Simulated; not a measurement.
Values are calculated unless marked as measured or tabulated.
W3+, configuration [Xe] 4f14 5d1 6s2 (not the ground configuration).

Code: a radial shooting solver on a logarithmic mesh with Libxc functionals. Model: scalar-relativistic Kohn-Sham, Wu-Cohen GGA, spin-polarised, spherical densities, point nucleus; open shells are filled with parallel spins first (spin-orbit coupling, left out, can overturn this in heavy ions).

Energy parts (eV):
part                       energy
total                  -439171.59
kinetic                 483999.93
electron-nucleus      -1083449.74
Hartree                 168995.48
exchange-correlation     -8717.25

Orbitals (lengths in bohr, moments of r in powers of bohr):
orbital	occ.	eigenvalue (eV)	<r>
1s down	1	-69528.73	0.01834
1s up	1	-69528.73	0.01834
2s up	1	-12030.78	0.07757
2s down	1	-12030.72	0.07756
2p up	3	-10526.45	0.06944
2p down	3	-10526.41	0.06944
3s up	1	-2798.666	0.2011
3s down	1	-2798.648	0.2011
3p up	3	-2353.239	0.2013
3p down	3	-2353.219	0.2013
3d up	5	-1840.849	0.1824
3d down	5	-1840.811	0.1824
4s up	1	-606.1421	0.4496
4s down	1	-606.0879	0.4496
4p up	3	-460.0421	0.4781
4p down	3	-459.9896	0.4781
4d up	5	-274.8980	0.5115
4d down	5	-274.8333	0.5114
5s up	1	-115.2514	1.057
5s down	1	-114.7041	1.055
5p up	3	-78.6398	1.220
5p down	3	-77.9439	1.218
4f up	7	-69.7063	0.6049
4f down	7	-69.5714	0.6035
5d up	1	-36.4750	1.672
5d down	0	-35.6636	1.677
6s up	1	-31.5797	2.490
6s down	1	-31.0515	2.510

The highest occupied level is 6s down at -31.052 eV. The configuration is held as typed, so some empty levels lie below it. The density falls to 0.001 e/bohr^3 at r = 3.94 bohr. Spin moment in Bohr magnetons: 1. Summed over all electrons, <r^2> = 41.93 bohr^2, which gives a Langevin (diamagnetic) susceptibility term of -33.2 x 10^-6 cm^3/mol.

The calculation behind this took 0.44 s of wall time on one thread (processor not recorded).
